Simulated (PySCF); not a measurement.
An unknown is described by computed data only.

Formula: C5H8ClFO.

| Item | Value |
| --- | --- |
| 13C NMR | chemical shifts (computed TMS as zero) by class: 153.5 (1 C), 121.4 (1 C), 107.5 (1 C), 77.6 (1 C), 61.3 (1 C) ppm [GIAO PBE0/pcSseg-1] |
| Rotational structure | rotational constants A, B, C: 2.327, 1.053, 0.881 GHz [GFN2-xTB] |
| Dipole | 3.00 D [B3LYP/def2-SVPD] |
| Polarisability | 82.9 au [B3LYP/def2-SVPD] |
| Triplet | lowest triplet excitation (Tamm–Dancoff): 4.28 eV [TDA B3LYP/def2-SVPD] |
| NMR, other nuclei | isotropic shieldings of nuclei other than C and H, by class: 314 (1 O), 342 (1 F), 681 (1 Cl) ppm [GIAO PBE0/pcSseg-1] |

Gas-phase values; electronic properties from PySCF, density fitting. Levels stand in brackets. The structure is a single GFN2-xTB conformer in the gas phase; no vibrational or solvent corrections. Each NMR value is the plain mean over a class of atoms that symmetry, rotation or inversion makes alike.

Problem. Propose a structure and show how it fits.

Solution. Numbering: `[CH2:1]=[C:2]([CH2:3][O:4][CH3:5])[C@@H:6]([F:7])[Cl:8]`. Its formula, C5H8ClFO, gives 1 degree of unsaturation: 0 rings and 1 π bond in the structure found. 5 carbons fall into 5 classes; from least to most shielded: fully substituted alkene carbon [C2] (153.5 ppm), terminal =CH2 carbon [C1] (121.4 ppm), sp3 C–F carbon [C6] (107.5 ppm), sp3 carbon bound to oxygen [C3] (77.6 ppm), methoxy carbon [C5] (61.3 ppm). The other shieldings belong to: 314 ppm, ether oxygen [O4]; 342 ppm, alkyl fluorine [F7]; 681 ppm, chlorine on a fluorinated carbon [Cl8]. The optimised geometry has point group C1 and is an asymmetric top. Structure: `C=C(COC)[C@@H](F)Cl`. Computed isomers that give other values at the same levels: `FCO[C@@H]1CC[C@@H]1Cl` (13C chemical shifts (computed TMS as zero) by class: 104.5 (1 C), 69.7 (1 C), 62.2 (1 C), 27.9 (1 C), 27.6 (1 C) ppm); `CC[C@](C)(F)C(=O)Cl` (13C chemical shifts (computed TMS as zero) by class: 183.5 (1 C), 103.1 (1 C), 36.8 (1 C), 27.8 (1 C), 9.9 (1 C) ppm); `F[C@@H]1CCOC[C@@H]1Cl` (13C chemical shifts (computed TMS as zero) by class: 91.6 (1 C), 71.3 (1 C), 64.9 (1 C), 62.6 (1 C), 37.1 (1 C) ppm). The assignments are read from this structure; whether some other isomer fits the data as well wasn't checked. The mirror image fits equally.

Conformer computed: `[CH2:1]=[C:2]([CH2:3][O:4][CH3:5])[C@@H:6]([F:7])[Cl:8]`: C1–C2–C3–O4 126°, C2–C3–O4–C5 179°, C1–C2–C6–F7 -15°.

Wall times with 16 atoms in the input: PBE0/pcSseg-1 NMR shielding (4 runs), 27 s to 2.5 min each; TDDFT B3LYP/def2-SVPD, 95 s. They ran on one thread of various Arm Neoverse and Intel Xeon processors (where recorded). This isn't a like-for-like benchmark. Some hosts were shared with other jobs, which can slow a run.
